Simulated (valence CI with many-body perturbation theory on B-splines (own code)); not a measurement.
Bk66+: electric-dipole lines

Method: configuration interaction combined with many-body perturbation theory (CI+MBPT): three valence electrons over a frozen Dirac-Fock core [Ar] 3d10, a basis of 11 s, 11 p, 9 d, 7 f, 5 g, 2 h, 1 i functions for each j, with the one-electron correlation potential Σ1 (screened to all orders), the two-electron term Σ2, the three-electron term Σ3, Breit, model QED; selected single and double excitations, second order for the rest (own B-spline code, finite nucleus).

No measured spectrum was set against this ion. As an estimate, large intervals hold to a few tenths of a per cent, small ones and those within an open d or f shell to about a per cent.

Lines 151 to 200 of 281 in falling wavelength, among levels below 12420 × 10³ cm⁻¹, chosen from the strongest by gf and those to the six lowest levels. Wavelengths and rates use the calculated energies. Electric multipoles are in the length gauge, E1 and E2 with the static RPA response of the core. Weak lines are less certain than strong ones. Lines between different terms over intervals too small for the method are left out, as are lines whose strength nearly cancels. The highest levels of a list are the least certain.

Levels are named by their leading jj configuration (3d3/2^4 stands for four electrons in 3d with j = 3/2), which in mixed levels can hold well under half, so a name can repeat and another be missing. Letters in brackets count levels of one name in rising energy.

| λ vac (nm) | Upper | Lower | A (s⁻¹) | S (a.u.) |
| --- | --- | --- | --- | --- |
| 2.105 | (4p1/2 4p3/2 4d5/2) J=5/2 [b] | (4s 4p1/2 4d5/2) J=3/2 | 1.64e+12 | 4.52e-02 |
| 2.103 | (4p1/2 4p3/2 4d3/2) J=5/2 [b] | (4s 4p1/2 4d3/2) J=3/2 [b] | 4.87e+12 | 1.34e-01 |
| 2.102 | (4p1/2 4p3/2^2) J=1/2 | (4s 4p1/2 4p3/2) J=1/2 | 1.75e+12 | 1.60e-02 |
| 2.096 | (4p1/2 4p3/2 4d3/2) J=3/2 [b] | (4s 4p1/2 4d3/2) J=1/2 | 1.71e+12 | 3.10e-02 |
| 2.095 | (4p1/2 4p3/2 4d5/2) J=7/2 [b] | (4s 4p1/2 4d5/2) J=5/2 [b] | 1.34e+12 | 4.88e-02 |
| 2.093 | (4p1/2 4p3/2^2) J=1/2 | (4s 4p1/2 4p3/2) J=3/2 [b] | 5.66e+12 | 5.12e-02 |
| 2.093 | (4p1/2 4p3/2 4d3/2) J=7/2 | (4s 4p1/2 4d3/2) J=5/2 | 5.05e+12 | 1.83e-01 |
| 2.089 | (4p1/2^2 4p3/2) J=3/2 | (4s 4p1/2^2) J=1/2 | 2.80e+12 | 5.04e-02 |
| 2.087 | (4p1/2 4p3/2 4d3/2) J=1/2 [b] | (4s 4p1/2 4d3/2) J=1/2 | 2.91e+12 | 2.61e-02 |
| 2.085 | (4p1/2 4p3/2 4d3/2) J=5/2 [a] | (4s 4p1/2 4d3/2) J=3/2 [a] | 2.02e+12 | 5.43e-02 |
| 2.085 | (4s 4p1/2 4p3/2) J=3/2 [b] | (4s^2 4p1/2) J=1/2 | 4.16e+12 | 7.44e-02 |
| 2.085 | (4p1/2 4p3/2 4d5/2) J=3/2 [a] | (4s 4p1/2 4d5/2) J=5/2 [a] | 1.34e+12 | 2.40e-02 |
| 2.083 | (4p1/2 4p3/2 4d5/2) J=1/2 | (4s 4p1/2 4d5/2) J=3/2 | 2.96e+12 | 2.64e-02 |
| 2.082 | (4p1/2 4p3/2^2) J=3/2 | (4s 4p1/2 4p3/2) J=5/2 | 6.45e+11 | 1.15e-02 |
| 2.080 | (4s 4p3/2 4d3/2) J=5/2 [b] | (4s^2 4d3/2) J=3/2 | 1.03e+13 | 2.73e-01 |
| 2.078 | (4s 4p3/2^2) J=1/2 | (4s^2 4p3/2) J=3/2 | 5.23e+12 | 4.63e-02 |
| 2.076 | (4p1/2 4p3/2 4d5/2) J=3/2 [b] | (4s 4p1/2 4d5/2) J=5/2 [b] | 3.48e+12 | 6.14e-02 |
| 2.076 | (4s 4p1/2 4p3/2) J=1/2 | (4s^2 4p1/2) J=1/2 | 7.31e+12 | 6.45e-02 |
| 2.076 | (4p1/2 4p3/2 4d5/2) J=5/2 [a] | (4s 4p1/2 4d5/2) J=5/2 [a] | 3.29e+11 | 8.72e-03 |
| 2.075 | (4p1/2 4p3/2^2) J=5/2 | (4s 4p1/2 4p3/2) J=5/2 | 2.99e+12 | 7.91e-02 |
| 2.074 | (4s 4p3/2 4d3/2) J=1/2 [b] | (4s^2 4d3/2) J=3/2 | 8.02e+12 | 7.07e-02 |
| 2.073 | (4p1/2 4p3/2 4d3/2) J=3/2 [a] | (4s 4p1/2 4d3/2) J=3/2 [a] | 3.46e+12 | 6.08e-02 |
| 2.071 | (4p1/2 4p3/2 4d3/2) J=1/2 [a] | (4s 4p1/2 4d3/2) J=3/2 [a] | 5.17e+12 | 4.53e-02 |
| 2.069 | (4s 4p3/2 4d5/2) J=3/2 [b] | (4s^2 4d5/2) J=5/2 | 6.40e+12 | 1.12e-01 |
| 2.065 | (4p1/2 4p3/2 4d5/2) J=7/2 [b] | (4s 4p1/2 4d5/2) J=7/2 | 1.76e+12 | 6.14e-02 |
| 2.062 | (4s 4p3/2^2) J=3/2 | (4s^2 4p3/2) J=3/2 | 1.08e+13 | 1.87e-01 |
| 2.053 | (4s 4p3/2 4d5/2) J=5/2 [b] | (4s^2 4d5/2) J=5/2 | 5.98e+12 | 1.53e-01 |
| 2.037 | (4p1/2 4p3/2^2) J=3/2 | (4s 4p1/2 4p3/2) J=3/2 [a] | 4.62e+12 | 7.71e-02 |
| 2.032 | (4p1/2 4p3/2 4d5/2) J=5/2 [b] | (4s 4p1/2 4d5/2) J=5/2 [a] | 2.40e+12 | 5.97e-02 |
| 2.031 | (4p1/2 4p3/2^2) J=5/2 | (4s 4p1/2 4p3/2) J=3/2 [a] | 1.32e+10 | 3.27e-04 |
| 2.025 | (4p1/2 4p3/2 4d3/2) J=5/2 [b] | (4s 4p1/2 4d3/2) J=5/2 | 3.58e+11 | 8.80e-03 |
| 2.013 | (4p1/2 4p3/2 4d5/2) J=3/2 [b] | (4s 4p1/2 4d5/2) J=5/2 [a] | 4.92e+11 | 7.92e-03 |
| 1.992 | (4p1/2 4p3/2^2) J=1/2 | (4s 4p1/2 4p3/2) J=3/2 [a] | 2.93e+11 | 2.29e-03 |
| 1.985 | (4p1/2 4p3/2 4d3/2) J=5/2 [b] | (4s 4p1/2 4d3/2) J=3/2 [a] | 5.47e+11 | 1.27e-02 |
| 1.947 | (4s 4p1/2 4d3/2) J=3/2 [a] | (4s 4p1/2^2) J=1/2 | 2.57e+11 | 3.74e-03 |
| 1.936 | (4s 4p3/2 4d3/2) J=3/2 [a] | (4s 4p1/2 4p3/2) J=3/2 [b] | 2.36e+10 | 3.38e-04 |
| 1.935 | (4s 4p3/2 4d3/2) J=1/2 [a] | (4s 4p1/2 4p3/2) J=3/2 [b] | 2.87e+11 | 2.05e-03 |
| 1.934 | (4p1/2 4p3/2 4d3/2) J=3/2 [a] | (4p1/2^2 4p3/2) J=3/2 | 5.36e+11 | 7.66e-03 |
| 1.933 | (4s 4p3/2 4d3/2) J=5/2 [a] | (4s 4p1/2 4p3/2) J=3/2 [b] | 2.18e+11 | 4.67e-03 |
| 1.921 | (4s 4d3/2^2) J=3/2 | (4s 4p1/2 4d3/2) J=3/2 [b] | 4.25e+11 | 5.94e-03 |
| 1.910 | (4s 4d3/2^2) J=3/2 | (4s 4p1/2 4d3/2) J=1/2 | 6.63e+12 | 9.13e-02 |
| 1.895 | (4s 4d3/2^2) J=5/2 | (4s 4p1/2 4d3/2) J=3/2 [b] | 7.38e+12 | 1.49e-01 |
| 1.886 | (4s 4p3/2 4d3/2) J=3/2 [a] | (4s 4p1/2 4p3/2) J=5/2 | 1.23e+12 | 1.62e-02 |
| 1.884 | (4s 4p3/2 4d3/2) J=5/2 [a] | (4s 4p1/2 4p3/2) J=5/2 | 5.28e+12 | 1.05e-01 |
| 1.883 | (4p1/2 4p3/2 4d5/2) J=5/2 [a] | (4s 4p1/2 4d3/2) J=3/2 [b] | 1.94e+12 | 3.84e-02 |
| 1.881 | (4p1/2^2 4d5/2) J=5/2 | (4s^2 4p3/2) J=3/2 | 1.52e+08 | 3.01e-06 |
| 1.872 | (4s 4p3/2 4d3/2) J=3/2 [b] | (4s 4p1/2 4p3/2) J=1/2 | 4.31e+12 | 5.59e-02 |
| 1.867 | (4s 4p3/2 4d3/2) J=7/2 | (4s 4p1/2 4p3/2) J=5/2 | 6.86e+12 | 1.76e-01 |
| 1.865 | (4s 4d3/2^2) J=1/2 | (4s 4p1/2 4d3/2) J=3/2 [b] | 9.73e+12 | 6.23e-02 |
| 1.865 | (4s 4p3/2 4d3/2) J=3/2 [b] | (4s 4p1/2 4p3/2) J=3/2 [b] | 4.77e+12 | 6.11e-02 |

Time and hardware: the run behind this took 2.1 min (wall time) on one thread of Arm Neoverse V1. The host was shared with other jobs, which can slow a run.
